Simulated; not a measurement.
Reactions of C$_{2}$H$_{5}$FMg, SMILES `C[CH2][Mg][F]`.

Isolated molecules relaxed with PBE0-D4/def2-TZVP; ΔE leaves out vibrations. CCSD(T)/CBS is the MP2 limit (def2-TZVPP, def2-QZVPP) plus CCSD(T) − MP2 in def2-TZVPP, frozen cores. This one scheme is used for every species, atoms too. DFT in def2-TZVPP. Open shells (•) are unrestricted, without spin–orbit coupling. Spin–orbit coupling would lower the free atoms: a little for C, F. Elements past krypton have def2 core potentials. Bonds to In, Mg are less sure, by a few kJ/mol each and by 10 to 20 or more in all where they break to atoms, as the def2 sets lack core-valence functions. Each species was taken in one conformer, which may not be the lowest.

| reaction | B97M-V (kJ/mol) | ωB97M-V (kJ/mol) | MP2/CBS(def2) (kJ/mol) |
| --- | --- | --- | --- |
| `C[CH2][Mg][F]` + NH₃ → `C[CH2][Mg][NH2]` + H–F | 138 | 131 | 126 |
| `C[CH2][Mg][F]` + dimethylamine → `C[N](C)[Mg][F]` + ethane | -71 | -68 | -77 |
| `C[CH2][Mg][F]` + H₂O → `C[CH2][Mg][OH]` + H–F | 68 | 64 | 58 |
| `C[CH2][Mg][F]` + H₂O → `[OH][Mg][F]` + ethane | -147 | -145 | -150 |
| `C[CH2][Mg][F]` + silanol → `[F][Mg][O][SiH3]` + ethane | -185 | -177 | -189 |
| `C[CH2][Mg][F]` + CH₃SH → `C[S][Mg][F]` + ethane | -145 | -139 | -144 |
| `C[CH2][Mg][F]` + HCl → `C[CH2][Mg][Cl]` + H–F | -21 | -22 | -25 |
| `C[CH2][Mg][F]` + `[OH][InH2]` → `CC[O][InH2]` + `[F][MgH]` | 34 | 55 | 70 |
| `C[CH2][Mg][F]` → 2 C• + F• + 5 H• + Mg (atom) | 3204 | 3200 | 3284 |
| `C[CH2][Mg][F]` + H₂ → `[CH3][Mg][F]` + CH₄ | -101 | -94 | -90 |

Q: Give the CCSD(T)/CBS values in the same order. (Best estimate.)

A: The calculation gave: 126, -72, 60, -145, -185, -141, -25, 60, 3226, -92 kJ/mol.

Largest T1 diagnostic: 0.017, for `[OH][InH2]`.

Wall times of runs on species here (2 to 11 atoms): PBE0-D4/def2-TZVPP single point (22 runs), 0.05 to 4.4 s each; wB97M-V/def2-TZVPP single point (22 runs), 0.15 to 17 s each; PBE0-D4/def2-TZVP relaxation (22 runs), 0.15 to 29 s each; PBE0-D4/def2-TZVP vibrational analysis (22 runs), 0.15 s to 5.3 min each. They ran on 2 to 4 threads of various AMD EPYC, Arm Neoverse and Intel Xeon processors (where recorded). Some hosts were shared, and the program was a development build.
